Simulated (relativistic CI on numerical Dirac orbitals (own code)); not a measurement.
Ts¹⁹⁺: q coefficients and field-shift factors

Method of calculation: Dirac-Coulomb-Breit CI, orbitals from a KLI potential per configuration, derivatives by finite differences, unscaled Slater integrals, QED left out (own radial code, finite nucleus).

Configuration list (outside the closed core [Xe] 4f14 5d10): 5f12.6s2.6p6, 5f14.6p6, 5f14.6s2.6p4, 5f13.6s.6p6, 5f13.6s2.6p5, 5f14.6s.6p5, 5f13.6s.6p5.6d, 5f13.6s2.6p4.6d. Levels of other configurations are missing.

With x = (α/α₀)² − 1 an excitation energy changes as ω = ω₀ + qx; K = 2q/ω₀ is the relative enhancement. Terms are leading LS components, so labels can repeat. The field-shift factor is F = δν/δ⟨r²⟩ for the transition from the lowest level.

Lowest level 5f14.6s2.6p4 3P_2.

| Level | ω₀ (cm⁻¹) | q (cm⁻¹) | K | F (GHz/fm²) |
| --- | --- | --- | --- | --- |
| 5f14.6s2.6p4 1S_0 | 33973 | 5188 | 0.305 | -34.6 |
| 5f13.6s2.6p5 3F_4 | 591973 | -345400 | -1.17 | 353 |
| 5f13.6s2.6p5 1F_3 | 593349 | -346200 | -1.17 | 350 |
| 5f13.6s2.6p5 3G_5 | 598511 | -348100 | -1.16 | 355 |
| 5f13.6s2.6p5 1D_2 | 614767 | -289400 | -0.942 | 220 |
| 5f13.6s2.6p5 3F_3 | 662892 | -284500 | -0.858 | 415 |
| 5f13.6s2.6p5 3D_2 | 669316 | 5352 | 0.016 | -216 |
| 5f14.6s2.6p4 3P_1 | 672485 | 1.124e+06 | 3.34 | -3860 |
| 5f13.6s2.6p5 3G_4 | 681831 | -283700 | -0.832 | 418 |
| 5f13.6s2.6p5 3D_1 | 685937 | -32110 | -0.0936 | 277 |
| 5f14.6s2.6p4 1D_2 | 694309 | 1.022e+06 | 2.94 | -3200 |
| 5f14.6s.6p5 3P°_2 | 1092613 | 1.292e+06 | 2.37 | -13700 |
| 5f13.6s2.6p4.6d 5D°_4 | 1118934 | -318100 | -0.569 | 650 |
| 5f13.6s2.6p4.6d 3D°_3 | 1122070 | -319800 | -0.57 | 659 |
| 5f14.6s.6p5 1P°_1 | 1131908 | 533600 | 0.943 | -6820 |
| 5f13.6s2.6p4.6d 3H°_5 | 1132854 | -319400 | -0.564 | 656 |
| 5f13.6s2.6p4.6d 3H°_6 | 1135615 | -317300 | -0.559 | 660 |
| 5f13.6s2.6p4.6d 3G°_3 | 1135914 | -313500 | -0.552 | 647 |
| 5f13.6s2.6p4.6d 3G°_4 | 1136021 | -313600 | -0.552 | 651 |
| 5f13.6s2.6p4.6d 3G°_5 | 1138510 | -314300 | -0.552 | 661 |
| 5f13.6s2.6p4.6d 3P°_0 | 1138790 | -318300 | -0.559 | 656 |
| 5f13.6s2.6p4.6d 3P°_2 | 1140892 | -215500 | -0.378 | -156 |
| 5f13.6s2.6p4.6d 3I°_7 | 1141834 | -319700 | -0.56 | 659 |

At this charge transitions that keep the count of f electrons are usually good to a few per cent. Levels that differ in their count of f electrons can be misplaced by several ten thousand cm⁻¹, since the correlation energy of f electrons is missing or only estimated; rates across such gaps can be off by orders of magnitude.
